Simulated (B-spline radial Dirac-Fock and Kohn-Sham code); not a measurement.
Compton profile of Es⁷⁴⁺

System: einsteinium as Es⁷⁴⁺, configuration [Ar] 3d7.

Level of theory: the impulse approximation on Dirac-Fock densities; a radial atomic solver. pz is in atomic units of momentum; subshell profiles are per electron, for a selection of subshells; open shells are spread over both j values by their weights.

| pz | J total | J 2p1/2 | J 3s1/2 | J 3d3/2 | J 3d5/2 |
| --- | --- | --- | --- | --- | --- |
| 0 | 0.5760 | 0.0113 | 0.0497 | 0.0209 | 0.0217 |
| 1 | 0.5747 | 0.0113 | 0.0491 | 0.0209 | 0.0217 |
| 1.2 | 0.5741 | 0.0113 | 0.0489 | 0.0209 | 0.0217 |
| 1.4 | 0.5734 | 0.0113 | 0.0486 | 0.0209 | 0.0217 |
| 1.6 | 0.5726 | 0.0113 | 0.0482 | 0.0209 | 0.0217 |
| 1.8 | 0.5717 | 0.0113 | 0.0478 | 0.0209 | 0.0217 |
| 2 | 0.5707 | 0.0113 | 0.0474 | 0.0209 | 0.0217 |
| 2.5 | 0.5676 | 0.0113 | 0.0461 | 0.0209 | 0.0217 |
| 3 | 0.5639 | 0.0112 | 0.0446 | 0.0209 | 0.0217 |
| 4 | 0.5544 | 0.0112 | 0.0409 | 0.0209 | 0.0217 |
| 5 | 0.5422 | 0.0112 | 0.0367 | 0.0209 | 0.0217 |
| 7 | 0.5100 | 0.0112 | 0.0275 | 0.0208 | 0.0216 |
| 10 | 0.4459 | 0.0111 | 0.0154 | 0.0203 | 0.0209 |
| 15 | 0.3249 | 0.0108 | 0.00555 | 0.0174 | 0.0176 |
| 20 | 0.2244 | 0.0101 | 0.00412 | 0.0126 | 0.0124 |
| 30 | 0.1112 | 0.00791 | 0.00305 | 0.00461 | 0.00419 |
| 40 | 0.06026 | 0.00545 | 0.00108 | 0.00140 | 0.00118 |
| 60 | 0.02189 | 0.00217 | 0.000144 | 0.000143 | 0.000103 |
| 100 | 0.005627 | 0.000363 | 0.000102 | 4.21e-06 | 2.25e-06 |

J(0) = 0.5760. The 3p3/2 subshell gives the largest part, 23 %.

Mean momentum ⟨p⟩ by subshell (a.u.): 1s1/2 129, 2s1/2 46.1, 2p1/2 59.3, 2p3/2 45.3, 3s1/2 23.4, 3p1/2 27.6, 3p3/2 23.7, 3d3/2 28.2, 3d5/2 27.0.

Values without a named source are computed, but for edge energies of neutral atoms, which are taken from tables.
